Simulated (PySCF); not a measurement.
## Ho(III) with different ligands

Computed with PySCF 2.14.0, PBE0, def2-SVP on the ligands, density fitting, scalar-relativistic core potentials, no spin-orbit coupling, vacuum. The metal has lcecp-1-SVP with ECP56. Each complex is relaxed within the symmetry of a template of the same shape. Distances are means of the shortest metal–ligand contacts, charges and spins Mulliken's; removal energies are rigid, with the ligand's formal charge and no counterpoise, so too large; for an anion taken off a cation in vacuum most of it is the attraction of opposite charges, and multiply charged cations can part far more cheaply with an electron moved from ligand to metal. lcecp potentials hold a fixed number of 4f electrons in the core, out of states, spins and gaps. Ligands: NC cyanide bound by N.

```
    complex  point group  M–first ligand (Å)  charge on M (e)  removal of one first-named ligand (eV)  strongest infrared band, degenerate modes summed (cm⁻¹)  unstable modes (below −25 cm⁻¹)
[Ho(NH2)2]+          C2v               2.059             1.20                                   17.24                                                      628                                0
   [HoBr2]+          C2v               2.510             1.25                                   13.90                                                      277                                0
```

Q: Order these by the energy to remove one first-named ligand, lowest first.
A. [Ho(NC)2]+
B. [HoCl2]+
C. [Ho(CN)2]+
D. [HoH2]+
E. [Ho(OH)2]+

A: C (13.84), A (14.03), B (14.98), D (15.89), E (17.86).

Q: What else do they give?

A: 
```tsv
complex	point group	M–first ligand (Å)	charge on M (e)	removal of one first-named ligand (eV)	strongest infrared band, degenerate modes summed (cm⁻¹)	unstable modes (below −25 cm⁻¹)
[HoH2]+	C2v	1.898	1.19	15.89	1663	0
[Ho(CN)2]+	C2v	2.236	1.58	13.84	2273	0
[Ho(NC)2]+	C2v	2.089	1.58	14.03	2057	0
[Ho(OH)2]+	C2v	1.944	1.38	17.86	3942	0
[HoCl2]+	C2v	2.361	1.28	14.98	401	0
```

Moved off a saddle point of the template and relaxed again: [Ho(NH2)2]+. One start shape was tried for each, so a minimum needn't be the lowest isomer.

Run times: 28 timed runs behind this (inputs of 3 to 7 atoms) took 0.2 to 58 s of wall time each (median 7.8 s), on 2 threads of various Arm Neoverse and Intel Xeon processors. The hosts were shared with other jobs.
